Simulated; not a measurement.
Relaxation of a periodic cell of 20 atoms, B9N10O (surface hBN monolayer, adsorbate NO), to a largest force component of 0.03 eV/Å in at most 60 steps.

Computed with DFT PBE-D3(BJ), scalar-relativistic, plane waves, PAW. Settings: cutoff 420 eV, k mesh 2x2x1, gaussian smearing 0.02 eV, spin collinear.

```xyz
20
Lattice="7.5300 0.0000 0.0000 -3.7650 6.5212 0.0000 0.0000 0.0000 12.0000" Properties=species:S:1:pos:R:3:forces:R:3
B 0.000 0.000 1.000 0.14 0.10 -0.01
N 1.255 0.725 1.000 -0.02 0.00 0.05
B -1.255 2.174 1.000 0.36 0.37 -0.08
N 0.000 2.898 1.000 -0.21 -1.85 -1.73
B -2.510 4.347 1.000 0.49 0.09 -0.05
N -1.255 5.072 1.000 -1.44 0.73 -1.46
B 2.510 0.000 1.000 -0.27 -0.40 -0.11
N 3.765 0.725 1.000 0.21 -0.14 0.05
B 1.255 2.174 1.000 -0.49 -0.04 -0.13
N 2.510 2.898 1.000 0.02 0.25 0.01
B 0.000 4.347 1.000 -1.94 -1.04 3.25
N 1.255 5.072 1.000 4.67 3.15 -3.82
B 5.020 0.000 1.000 0.20 1.45 -0.54
N 6.275 0.725 1.000 -0.25 -0.41 0.15
B 3.765 2.174 1.000 0.21 0.13 0.04
N 5.020 2.898 1.000 -0.23 -0.12 0.01
B 2.510 4.347 1.000 1.44 -0.58 -0.51
N 3.765 5.072 1.000 -0.50 -0.03 0.13
N 0.600 4.615 2.430 -4.20 -3.22 2.31
O 0.600 4.615 3.610 1.81 1.54 2.46
```

Q: Where does it end, and by what steps?

A: The forces met the threshold. The force dipped under the threshold on the way, but the program's further checks kept it going. Limits of this set-up: slab without dipole correction. After 30 steps the energy has fallen by 3.814 eV; N19 moved furthest, 1.40 Å. Parted: B11–N19.

```tsv
step	energy less start (eV)	largest force component (eV/Å)	accepted
0	0.0000	4.668	yes
2	-2.1716	4.646	yes
4	-3.0108	1.684	yes
6	-3.6369	1.706	yes
8	-3.7829	0.379	yes
10	-3.8071	0.095	yes
12	-3.7714	2.014	no
14	-3.8110	0.198	yes
16	-3.8118	0.278	yes
18	-3.8126	0.093	yes
20	-3.8129	0.011	yes
22	-3.8133	0.116	yes
24	-3.8136	0.043	yes
26	-3.8136	0.043	yes
28	-3.8137	0.051	yes
30	-3.8137	0.018	yes
```

```xyz
20
Lattice="7.5300 0.0000 0.0000 -3.7650 6.5212 0.0000 0.0000 0.0000 12.0000" Properties=species:S:1:pos:R:3
B 0.013 -0.083 0.897
N 1.268 0.642 0.899
B -1.242 2.091 0.894
N 0.012 2.815 0.890
B -2.498 4.264 0.899
N -1.243 4.989 0.896
B 2.522 -0.083 0.898
N 3.778 0.641 0.898
B 1.267 2.091 0.898
N 2.523 2.815 0.901
B 0.011 4.263 0.896
N 1.267 4.990 0.895
B 5.033 -0.081 0.890
N 6.288 0.642 0.892
B 3.778 2.091 0.900
N 5.032 2.815 0.898
B 2.524 4.264 0.900
N 3.777 4.989 0.899
N 0.763 4.878 3.792
O 0.212 5.847 4.107
```

Whether the end is a true minimum wasn't checked by a vibrational analysis.

The run took 5 min on 2 CPU threads of a shared host.
